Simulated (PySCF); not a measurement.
A geometry optimisation, step by step.

Species: C5H10AlO3 (charge -1).
Atom-mapped SMILES: `[O:1]=[C:2]([O-:3])[C@H:4]1[CH2:5][CH2:6][CH2:7][O+:8]1[AlH3-:9]` (hydrogens: H10 on C4; H11, H12 on C5; H13, H14 on C6; H15, H16 on C7; H17, H18, H19 on Al9)
Bond orders are those of one Lewis drawing.

Computed by this run: PBE0-D3(BJ)/def2-SVP geometry optimisation, gas phase in PySCF; density fitting, grid level 1; the optimiser is geomeTRIC in internal coordinates, started from a GFN2-xTB structure with every atom displaced at random (about 0.01 Å). 4 of its 42 geometries are shown. The frame can shift and turn from step to step; on so coarse a grid that alone can change the energy by a few meV, and forces under 0.02 eV/Å are noise.

Step 0: E = -18061.3053 eV, largest atomic force 2.416 eV/Å
```
atom  x, y, z in Å  |  force x, y, z in eV/Å
O1     -2.290    1.372   -0.830   -1.527  -0.668  -1.445
C2     -1.441    1.760   -0.050    1.749  -0.751   1.225
O3     -1.096    2.877    0.297    0.358   1.033   0.388
C4     -0.555    0.548    0.632   -2.341   0.304   0.516
C5     -1.292   -0.813    0.463    0.941   0.364   0.700
C6     -0.498   -1.505   -0.639   -0.212   0.123  -0.241
C7      0.346   -0.367   -1.210   -0.669  -0.557  -0.355
O8      0.675    0.404   -0.073   -0.967   0.301  -0.658
Al9     2.295    0.418    0.761    1.070  -0.275  -0.183
H10    -0.338    0.810    1.677    0.241   0.047  -0.067
H11    -1.307   -1.388    1.406    0.111  -0.027  -0.147
H12    -2.309   -0.611    0.156   -0.481   0.273  -0.219
H13    -1.161   -1.962   -1.396    0.281   0.039   0.057
H14     0.158   -2.259   -0.205    0.240  -0.385  -0.002
H15    -0.272    0.232   -1.894    0.071   0.211   0.055
H16     1.267   -0.661   -1.680    0.683  -0.249  -0.396
H17     3.189    0.485   -0.583    0.255  -0.036   0.025
H18     2.308   -0.993    1.504    0.109  -0.362   0.223
H19     2.288    1.659    1.685    0.088   0.617   0.526
```

Step 14: E = -18061.6898 eV, largest atomic force 0.182 eV/Å
```
atom  x, y, z in Å  |  force x, y, z in eV/Å
O1     -1.572    1.792   -1.242    0.058   0.020   0.172
C2     -1.388    1.869   -0.008   -0.016  -0.050  -0.083
O3     -1.846    2.649    0.835   -0.072   0.045  -0.018
C4     -0.502    0.741    0.612    0.071  -0.002  -0.022
C5     -1.232   -0.610    0.643   -0.001   0.070  -0.009
C6     -0.698   -1.393   -0.570    0.015  -0.024   0.001
C7      0.233   -0.415   -1.275    0.026   0.050   0.023
O8      0.678    0.464   -0.222   -0.149  -0.064  -0.076
Al9     2.373    0.099    0.596    0.083  -0.021   0.037
H10    -0.113    1.065    1.587   -0.006   0.006  -0.056
H11    -1.023   -1.156    1.575   -0.001   0.011  -0.004
H12    -2.315   -0.438    0.583   -0.024  -0.024   0.029
H13    -1.503   -1.718   -1.244    0.003  -0.004  -0.009
H14    -0.141   -2.282   -0.238   -0.015  -0.012  -0.003
H15    -0.315    0.215   -1.987    0.015   0.023   0.023
H16     1.130   -0.868   -1.720    0.007  -0.021  -0.014
H17     3.378    0.099   -0.669    0.000  -0.001  -0.009
H18     2.152   -1.376    1.237    0.001  -0.022   0.010
H19     2.567    1.276    1.673    0.006   0.020   0.009
```

Step 27: E = -18061.7843 eV, largest atomic force 0.070 eV/Å
```
atom  x, y, z in Å  |  force x, y, z in eV/Å
O1     -1.092    2.192   -1.213   -0.009   0.010  -0.014
C2     -1.438    1.773   -0.098   -0.015  -0.017  -0.003
O3     -2.449    1.990    0.588    0.011   0.006   0.001
C4     -0.485    0.744    0.601    0.034   0.013  -0.024
C5     -1.134   -0.627    0.727   -0.019  -0.013   0.002
C6     -0.807   -1.308   -0.618   -0.007  -0.004  -0.007
C7      0.241   -0.394   -1.267   -0.004   0.051   0.047
O8      0.706    0.451   -0.199   -0.015  -0.042   0.000
Al9     2.392    0.083    0.642    0.028   0.022   0.000
H10    -0.123    1.167    1.548   -0.004  -0.007   0.014
H11    -0.700   -1.200    1.560    0.005  -0.001  -0.001
H12    -2.208   -0.490    0.908    0.005   0.002  -0.004
H13    -1.692   -1.387   -1.265   -0.001   0.008   0.006
H14    -0.412   -2.323   -0.460   -0.003  -0.001  -0.002
H15    -0.206    0.290   -2.000    0.005  -0.022  -0.022
H16     1.115   -0.913   -1.683    0.001  -0.006   0.006
H17     3.368   -0.103   -0.634   -0.002   0.003   0.002
H18     2.125   -1.300    1.451   -0.003   0.002  -0.003
H19     2.662    1.365    1.578   -0.005  -0.004   0.001
```

Step 41: E = -18061.8025 eV, largest atomic force under 0.02 eV/Å
```
atom  x, y, z in Å  |  force x, y, z in eV/Å
O1     -1.537    1.495   -1.457    0.002   0.001  -0.001
C2     -1.767    1.327   -0.247   -0.003   0.002   0.000
O3     -2.772    1.558    0.442   -0.001  -0.002  -0.002
C4     -0.651    0.605    0.572   -0.005   0.000   0.004
C5     -0.995   -0.864    0.744    0.006   0.001   0.004
C6     -0.667   -1.418   -0.647    0.004   0.004   0.000
C7      0.482   -0.530   -1.142   -0.004  -0.009  -0.003
O8      0.612    0.517   -0.162    0.005  -0.002  -0.010
Al9     2.306    0.818    0.689   -0.003  -0.001   0.006
H10    -0.438    1.145    1.504    0.004   0.000  -0.001
H11    -0.359   -1.331    1.515   -0.003  -0.001   0.002
H12    -2.051   -0.974    1.024   -0.001   0.001  -0.003
H13    -1.533   -1.296   -1.312    0.001  -0.003   0.000
H14    -0.386   -2.482   -0.624   -0.001   0.000   0.001
H15     0.245   -0.051   -2.099   -0.001   0.003   0.002
H16     1.451   -1.051   -1.190    0.001   0.001   0.001
H17     3.326    0.807   -0.565    0.001   0.004   0.000
H18     2.468   -0.480    1.653    0.000   0.001   0.000
H19     2.130    2.216    1.468    0.000   0.001   0.000
```

Task: Summarise the path.

Result: The energy falls by 11.46 kcal/mol from step 0 to step 41; nine tenths of that is first reached at step 18. It rises by more than 0.2 meV at step 19. The largest force goes from 2.416 to under 0.02 eV/Å. Among the bonds O8–Al9 changes most, from 1.822 to 1.920 Å; the atoms move by 0.707 Å rms after alignment.

What follows is the cost of the whole optimisation. Hardware: one thread of an Arm Neoverse N1, shared host with 64 logical CPUs at a one-minute load of 61. Cost: 22 min of wall time, 0.85 GiB resident at most.
